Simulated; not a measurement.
Calculated with an electronic-structure code (gas phase, PBE0-D4/def2-TZVP geometries, no zero-point term in ΔE). CCSD(T)/CBS adds triple-zeta CCSD(T) − MP2 to the extrapolated MP2 energy (def2 sets, frozen cores). DFT in def2-TZVPP. B3LYP here is the variant with VWN-RPA as its local correlation; programs differ in this. For As outer-core shells are correlated without core-valence functions, which leaves a few kJ/mol of doubt a bond. Scalar relativity is left out up to krypton. One conformer a species, not always the lowest.

`[SiH3]C[AsH][SiH3]` → `C[SiH]([SiH3])[AsH2]`  (isomerisation)

```json
{"level": "PBE-D4", "ΔE (kJ/mol)": "-53.1", "difference from CCSD(T)/CBS": "-14.1"}
{"level": "r2SCAN-D4", "ΔE (kJ/mol)": "-48.8", "difference from CCSD(T)/CBS": "-9.8"}
{"level": "PBE0-D4", "ΔE (kJ/mol)": "-51.2", "difference from CCSD(T)/CBS": "-12.2"}
{"level": "B3LYP-D4", "ΔE (kJ/mol)": "-42.7", "difference from CCSD(T)/CBS": "-3.7"}
{"level": "ωB97X-V", "ΔE (kJ/mol)": "-41.5", "difference from CCSD(T)/CBS": "-2.5"}
{"level": "ωB97M-V", "ΔE (kJ/mol)": "-38.1", "difference from CCSD(T)/CBS": "0.9"}
{"level": "B2PLYP", "ΔE (kJ/mol)": "-38.1", "difference from CCSD(T)/CBS": "0.9"}
{"level": "PBE", "ΔE (kJ/mol)": "-52.9", "difference from CCSD(T)/CBS": "-13.9"}
{"level": "r2SCAN", "ΔE (kJ/mol)": "-48.6", "difference from CCSD(T)/CBS": "-9.6"}
{"level": "PBE0", "ΔE (kJ/mol)": "-50.7", "difference from CCSD(T)/CBS": "-11.7"}
{"level": "B3LYP", "ΔE (kJ/mol)": "-42.6", "difference from CCSD(T)/CBS": "-3.6"}
{"level": "HF/def2-TZVPP", "ΔE (kJ/mol)": "-32.1", "difference from CCSD(T)/CBS": "6.9"}
{"level": "MP2/def2-TZVPP", "ΔE (kJ/mol)": "-30.7", "difference from CCSD(T)/CBS": "8.3"}
{"level": "SCS-MP2/def2-TZVPP", "ΔE (kJ/mol)": "-28.3", "difference from CCSD(T)/CBS": "10.7"}
{"level": "CCSD/def2-TZVPP", "ΔE (kJ/mol)": "-36.3", "difference from CCSD(T)/CBS": "2.7"}
{"level": "CCSD(T)/def2-TZVPP", "ΔE (kJ/mol)": "-36.6", "difference from CCSD(T)/CBS": "2.4"}
{"level": "HF/def2-QZVPP", "ΔE (kJ/mol)": "-31.6", "difference from CCSD(T)/CBS": "7.4"}
{"level": "MP2/def2-QZVPP", "ΔE (kJ/mol)": "-32.0", "difference from CCSD(T)/CBS": "7.0"}
{"level": "SCS-MP2/def2-QZVPP", "ΔE (kJ/mol)": "-29.6", "difference from CCSD(T)/CBS": "9.4"}
{"level": "HF/CBS(def2)", "ΔE (kJ/mol)": "-31.6", "difference from CCSD(T)/CBS": "7.4"}
{"level": "MP2/CBS(def2)", "ΔE (kJ/mol)": "-33.2", "difference from CCSD(T)/CBS": "5.8"}
{"level": "CCSD/CBS(def2)", "ΔE (kJ/mol)": "-38.7", "difference from CCSD(T)/CBS": "0.3"}
{"level": "CCSD(T)/CBS", "ΔE (kJ/mol)": "-39.0", "difference from CCSD(T)/CBS": "0"}
```

Largest T1 diagnostic among the species: 0.012.

CCSD(T)/CBS has its own doubt, a few kJ/mol and more with outer-core shells, so smaller differences from it don't rank the levels.

Wall times of runs on species here (13 atoms): PBE-D4/def2-TZVPP single point (2 runs), 2.9 to 3.9 s each; r2SCAN-D4/def2-TZVPP single point (2 runs), 5.5 to 7 s each; B3LYP-D4/def2-TZVPP single point (2 runs), 6.5 to 9 s each; wB97M-V/def2-TZVPP single point (2 runs), 14 to 20 s each; MP2/def2-QZVPP single point (2 runs), 30 to 43 s each; CCSD(T)/def2-TZVPP single point (2 runs), 4.5 to 6.6 min each. They ran on 4 threads of Arm Neoverse V1 or Arm Neoverse V2. The hosts were shared, and the program was a development build.
